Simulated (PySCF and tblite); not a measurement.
Values are calculated unless marked as measured or tabulated.
Stationary points of CH7B2NO at B3LYP-D3(BJ)/def2-SVP, in Å:

Structure A

```
 1 B     1.832    0.996   -1.042
 2 N     0.682    0.447   -0.335
 3 B     0.024   -0.775   -0.609
 4 O    -1.052   -1.229    0.104
 5 C    -1.597   -0.508    1.181
 6 H     1.681    1.732   -1.994
 7 H     2.961    0.746   -0.679
 8 H     0.334    1.019    0.434
 9 H     0.407   -1.479   -1.512
10 H    -2.438   -1.080    1.598
11 H    -0.857   -0.350    1.989
12 H    -1.980    0.481    0.863
```

Structure B

```
 1 B     1.855    0.960   -1.158
 2 N     0.737    0.444   -0.467
 3 B    -0.114   -0.632   -0.911
 4 O    -1.175   -1.077   -0.194
 5 C    -1.556   -0.541    1.056
 6 H     2.161    0.485   -2.222
 7 H     2.485    1.868   -0.671
 8 H     0.520    0.879    0.427
 9 H     0.106   -1.174   -1.962
10 H    -2.442   -1.087    1.411
11 H    -0.757   -0.654    1.810
12 H    -1.820    0.529    0.978
```

Level: PBE0/pcSseg-1 + D3(BJ), IEF-PCM chloroform on B3LYP-D3(BJ)/def2-SVP stationary points, with GFN2-xTB thermal terms.

Q: Which structure is a saddle point, and along which motion?

A: A: one imaginary mode (724i cm⁻¹ at GFN2-xTB, mostly on H8, H6, H7), along the rotation about the B1–N2 bond (torsion H–B1–N2–B3 from 0° to 180°, rising).

Q: Give their symmetry and energies above the lowest.

A: A Cs, 23.8 kcal/mol; B Cs, 0.0 kcal/mol.

Cost: the run behind this (12 atoms in its input) took 2 min on one thread of Intel Xeon Platinum 8259CL, with a peak memory of 0.57 GiB. The host was shared with other jobs, which can slow a run.
